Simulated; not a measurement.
Task: Species: Hs. Configuration: [Rn] 5f14 6d5.5 7s2 7d0.5 (fractional occupations, a model configuration). Calculated with a radial shooting solver on a logarithmic mesh with Libxc functionals: Dirac Kohn-Sham, PBE, spin-unpolarised, spherical densities, point nucleus; open shells are shared between the two j in proportion to 2j + 1. Some entries of the table are withheld. Estimate them.

orbital,occ.,eigenvalue (eV),r(max) (bohr)
1s1/2,2,-174500.4,0.005743
2s1/2,2,-34835.12,0.03694
2p1/2,2,-33705.83,0.02477
2p3/2,4,-24838.78,0.03612
3s1/2,2,-9227.812,0.1060
3p1/2,2,-8725.943,(1)
3p3/2,4,-6598.840,(2)
3d3/2,4,-5879.129,0.09032
3d5/2,6,-5501.039,0.09581
4s1/2,2,(3),0.2348
4p1/2,2,-2342.985,0.2298
4p3/2,4,-1746.050,0.2706
4d3/2,4,-1400.053,0.2567
4d5/2,6,-1300.494,0.2674
4f5/2,6,-845.3767,0.2199
4f7/2,8,-816.5560,0.2244
5s1/2,2,-641.2069,0.4708
5p1/2,2,(4),0.4777
5p3/2,4,(5),0.5558
5d3/2,4,-234.6359,0.5786
5d5/2,6,-210.9016,0.6014
6s1/2,2,-108.4169,0.9529
6p1/2,2,-75.0801,1.013
5f5/2,6,(6),0.6646
6p3/2,4,-44.4266,1.217
5f7/2,8,(7),0.6783
7s1/2,2,-10.6524,2.311
6d3/2,2.2,-9.6965,1.533
6d5/2,3.3,-7.6767,1.634
7d3/2,0.2,-0.4485,14.55
7d5/2,0.3,-0.4420,14.72

Result: 
(1) 3p1/2 r(max) (bohr): 0.09702
(2) 3p3/2 r(max) (bohr): 0.1191
(3) 4s1/2 eigenvalue (eV): -2576.863
(4) 5p1/2 eigenvalue (eV): -540.9285
(5) 5p3/2 eigenvalue (eV): -375.5781
(6) 5f5/2 eigenvalue (eV): -48.4655
(7) 5f7/2 eigenvalue (eV): -43.9806

The run behind this took 0.44 s of wall time on one thread of Arm Neoverse N1. The host was shared with other jobs, which can slow a run.
